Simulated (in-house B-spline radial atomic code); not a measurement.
Ionisation energies along the 71-electron series, configuration [Xe] 4f14 5d3, as differences of self-consistent energies. NIST's values go from ground level to ground level; the uncertainty of those that are theory runs from under 0.1 % in few-electron ions to several per cent in heavy many-electron ones. Computed with a B-spline radial code for spherical atoms: non-relativistic Hartree-Fock, average of the configuration, point nuclei.

For ions that NIST doesn't list, the configuration is carried over from the isoelectronic series.

This level leaves out relativity, spin-orbit splitting included, which matters for heavy ions.

| ion | configuration after | ionisation energy (eV) | IE/(q+1)² (eV) | -ε less Coulomb ΔSCF (eV) | tabulated value (eV) | computed minus tabulated (eV) |
| --- | --- | --- | --- | --- | --- | --- |
| Np22+ | [Xe] 4f14 5d2 | 561.2 | 1.0608 | 0.65542 | 565 | -3.8 |
| Pu23+ | [Xe] 4f14 5d2 | 600.8 | 1.0431 | 0.65852 | 605 | -4.2 |
| Am24+ | [Xe] 4f14 5d2 | 641.6 | 1.0265 | 0.66161 | 646 | -4.4 |
| Cm25+ | [Xe] 4f14 5d2 | 683.5 | 1.0111 | 0.66469 | 689 | -5.5 |
| Bk26+ | [Xe] 4f14 5d2 | ? | ? | ? | ? | ? |
| Cf27+ | [Xe] 4f14 5d2 | 770.7 | 0.98306 | 0.67079 | 778 | -7.3 |
| Es28+ | [Xe] 4f14 5d2 | 816.0 | 0.97031 | 0.67381 | 824 | -8.0 |
| Fm29+ | [Xe] 4f14 5d2 | 862.5 | 0.95832 | 0.67679 | 871 | -8.5 |
| Md30+ | [Xe] 4f14 5d2 | 910.1 | 0.94699 | 0.67974 | 920 | -9.9 |
| No31+ | [Xe] 4f14 5d2 | 958.8 | 0.9363 | 0.68266 | 969 | -10.2 |
| Lr32+ | [Xe] 4f14 5d2 | 1008.6 | 0.92617 | 0.68555 | 1020 | -11.4 |
| Rf33+ | [Xe] 4f14 5d2 | ? | ? | ? | ? | ? |
| Db34+ | [Xe] 4f14 5d2 | 1111.6 | 0.90744 | 0.69121 | 1126 | -14.4 |
| Sg35+ | [Xe] 4f14 5d2 | 1164.8 | 0.89877 | 0.69399 | 1181 | -16.2 |
| Bh36+ | [Xe] 4f14 5d2 | 1219.1 | 0.89052 | 0.69672 | 1237 | -17.9 |
| Hs37+ | [Xe] 4f14 5d2 | 1274.5 | 0.88265 | 0.69942 | 1294 | -19.5 |
| Mt38+ | [Xe] 4f14 5d2 | ? | ? | ? | ? | ? |
| Ds39+ | [Xe] 4f14 5d2 | 1388.7 | 0.86796 | 0.7047 | 1412 | -23.3 |
| Rg40+ | [Xe] 4f14 5d2 | 1447.5 | 0.8611 | 0.70729 | - | - |
| Cn41+ | [Xe] 4f14 5d2 | 1507.4 | 0.85453 | 0.70983 | - | - |
| Fl43+ | [Xe] 4f14 5d2 | 1630.5 | 0.84218 | 0.71481 | - | - |
| Mc44+ | [Xe] 4f14 5d2 | 1693.7 | 0.83638 | 0.71724 | - | - |
| Lv45+ | [Xe] 4f14 5d2 | 1758.0 | 0.83081 | 0.71964 | - | - |
| Ts46+ | [Xe] 4f14 5d2 | 1823.4 | 0.82545 | 0.722 | - | - |
| Og47+ | [Xe] 4f14 5d2 | 1889.9 | 0.82029 | 0.72432 | - | - |

Fill in the row of Bk26+.

ionisation energy (eV): 726.5; IE/(q+1)² (eV): 0.99661; -ε less Coulomb ΔSCF (eV): 0.66776; tabulated value (eV): 733; computed minus tabulated (eV): -6.5.

Fill in the row of Rf33+.

ionisation energy (eV): 1059.5; IE/(q+1)² (eV): 0.91656; -ε less Coulomb ΔSCF (eV): 0.6884; tabulated value (eV): 1073; computed minus tabulated (eV): -13.5.

Fill in the row of Mt38+.

ionisation energy (eV): 1331.1; IE/(q+1)² (eV): 0.87514; -ε less Coulomb ΔSCF (eV): 0.70208; tabulated value (eV): 1352; computed minus tabulated (eV): -20.9.

Run times: 50 timed runs behind this took 0.07 to 0.26 s of wall time each (median 0.11 s), on one thread (processor not recorded).
